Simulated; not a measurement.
```yaml
crystal:
  periodic: [false, false, false]
  atoms:
    - {symbol: O, position_ang: [0.582511, -2.846083, 1.115163]}
    - {symbol: N, position_ang: [1.132935, -1.955823, 0.498584]}
    - {symbol: O, position_ang: [2.277484, -1.984666, 0.108872]}
    - {symbol: C, position_ang: [0.331499, -0.776384, 0.186141]}
    - {symbol: C, position_ang: [-1.038729, -0.954111, 0.069282]}
    - {symbol: C, position_ang: [-1.858430, 0.107855, -0.252916]}
    - {symbol: C, position_ang: [-1.294377, 1.363487, -0.436677]}
    - {symbol: C, position_ang: [0.067516, 1.547604, -0.300639]}
    - {symbol: C, position_ang: [0.913470, 0.483331, 0.008786]}
    - {symbol: O, position_ang: [2.232281, 0.659709, 0.169970]}
    - {symbol: H, position_ang: [-1.435188, -1.946757, 0.236287]}
    - {symbol: H, position_ang: [-2.925433, -0.039819, -0.357466]}
    - {symbol: H, position_ang: [-1.921517, 2.211755, -0.684977]}
    - {symbol: H, position_ang: [0.500245, 2.534777, -0.432804]}
    - {symbol: H, position_ang: [2.435734, 1.595123, 0.072384]}
basis:
  gaussian: {orbitals: ANO-RCC-VTZP, fitting: {mean_field: cc-pVTZ-jkfit}}
hamiltonian: {xc: {name: HF}}
correlation: {method: mp2, frozen_orbitals: {O: 0}}
accuracy: high
scf: {lower_state_search: light}
```

```sh
$ dft run in.yaml --threads 2 --pin off --events-out ev --progress --plain --max-ram 32768MiB --backend cuda --devices 0, --max-vram 18GiB
```

Output, abridged:

```
Functional definition: HF
Error: "frozen_orbitals" has no count for N
```

**Question.** Something in this input is off. What?

**Answer.** Frozen orbitals are typed for one element alone, and the program wants a count for each. The input was rejected before any iteration.
